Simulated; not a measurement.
Reaction (formal exchange of groups at a B–P bond): `NBPS` + `CCC` → `CCCBN` + `PS`

Computed with an electronic-structure code on PBE0-D4/def2-TZVP structures; ΔE is electronic, products minus reactants. CCSD(T)/CBS adds triple-zeta CCSD(T) − MP2 to the extrapolated MP2 energy (def2 sets, frozen cores). This one scheme is used for every species. DFT in def2-TZVPP. B3LYP here is the variant with VWN-RPA as its local correlation; programs differ in this. Each species was taken in one conformer, which may not be the lowest.

| level | ΔE (kJ/mol) | difference from CCSD(T)/CBS |
| --- | --- | --- |
| PBE-D4 | 19.6 | 5.4 |
| PBE0-D4 | 17.3 | 3.1 |
| B3LYP-D4 | 15.4 | 1.2 |
| ωB97X-V | 12.9 | -1.3 |
| ωB97M-V | 10.5 | -3.7 |
| PBE | 18.8 | 4.6 |
| r2SCAN | 16.9 | 2.7 |
| PBE0 | 16.7 | 2.5 |
| B3LYP | 13.8 | -0.4 |
| HF/def2-TZVPP | 9.5 | -4.7 |
| MP2/def2-TZVPP | 15.1 | 0.9 |
| SCS-MP2/def2-TZVPP | 13.8 | -0.4 |
| CCSD/def2-TZVPP | 11.6 | -2.6 |
| CCSD(T)/def2-TZVPP | 13.7 | -0.5 |
| MP2/def2-QZVPP | 15.1 | 0.9 |
| CCSD/CBS(def2) | 12.2 | -2.0 |
| CCSD(T)/CBS | 14.2 | 0 |

Largest T1 diagnostic among the species: 0.014.

In def2-TZVPP, CCSD(T) changes the Hartree–Fock value by +4.1 kJ/mol (the triples alone add +2.0 kJ/mol) and MP2 changes it by +5.6 kJ/mol.

CCSD(T)/CBS has its own doubt, a few kJ/mol and more with outer-core shells, so smaller differences from it don't rank the levels.

Wall times of runs on species here (5 to 15 atoms): PBE0-D4/def2-TZVPP single point (4 runs), 1.1 to 3.9 s each on 2 to 4 threads; PBE0-D4/def2-TZVP vibrational analysis (3 runs), 20 s to 2.4 min each on 2 threads. They ran on Arm Neoverse V1 or Arm Neoverse V2 (where recorded). Some hosts were shared, and the program was a development build.
